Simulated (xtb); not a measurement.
C3F6, quintet, hexafluoropropene at the GFN2-xTB geometry of its triplet state, not of its closed-shell ground state (a higher spin typed on purpose: the quintet is an excited state).

The xtb input:
```
$ xtb mol.xyz --gfn 1 --chrg 0 --uhf 4 --json

# file mol.xyz
9

F      2.24180610    -0.01504848    -0.67225413
C      1.48256483     0.21210371     0.40084165
F      1.63666190     1.47421199     0.80383342
C      0.18045076    -0.40670960     0.49176153
F     -0.01977017    -1.37904404     1.38117812
C     -1.03302769    -0.07382793    -0.35157085
F     -2.07511199     0.30564498     0.39834754
F     -0.75958953     0.91672918    -1.19651435
F     -1.44398826    -1.12353778    -1.07527882
```

What does this run give for the total energy, partial charges in atom order, dipole moment?


```yaml
total_energy: -36.5982 Eh
partial_charges_in_atom_order: F1 -0.19, C2 0.36, F3 -0.19, C4 0.12, F5 -0.16, C6 0.64, F7 -0.19, F8 -0.22, F9 -0.19
dipole_moment: 0.77 D
```
